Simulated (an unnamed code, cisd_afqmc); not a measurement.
System: CH4OSi, charge 0, singlet. As in other simple silylenes, the singlet is the ground state; no result for the triplet is given here. CH4OSi (methoxysilylene, SMILES CO[SiH]).
B3LYP-D3(BJ)/def2-TZVP minimum from the unnamed code:
```
C
H 1 1.0910
H 1 1.0910 2 108.77
H 1 1.0932 2 109.65 3 -119.89
O 1 1.4215 2 108.97 3 118.68
Si 5 1.6439 1 131.10 2 120.72
H 6 1.5493 5 97.44 1 0.00
```

Total energies in cc-pV(D+d)Z, 18 correlated electrons, 7 frozen orbitals. Radicals and triplets start from unrestricted determinants; spin-orbit coupling is neglected. Cores are frozen in correlated methods. No relativity. The Monte Carlo rows (phaseless AFQMC, CISD trial, step 0.005/hartree) carry one-sigma bars that omit the constraint's bias. Outlying blocks are dropped, and bars are widened where a walk drifts. Over all cases where full CI ran beside it in this data, AFQMC minus full CI had a median of +0.1 mEh and passed +0.4 mEh in a tenth of the cases. The restricted determinant of CH4OSi (CO[SiH], singlet) is unstable towards broken spin symmetry in at least one set run.

```tsv
method	program	energy (Eh)	minus CCSDT(Q) (mEh)
HF	unnamed code	-403.97487	466.29
MP2	unnamed code	-404.38808	53.07
CCSD	unnamed code	-404.42685	14.30
CCSD(T)	unnamed code	-404.43918	1.98
CCSDT(Q)	unnamed code	-404.44116	0.00
AFQMC/CISD	cisd_afqmc	-404.4416 ± 0.0004	-0.5 ± 0.4
```

Rough core times of the unnamed code's runs on a shared machine: CCSD(T) under 20 s, CCSDT(Q) 3 min.
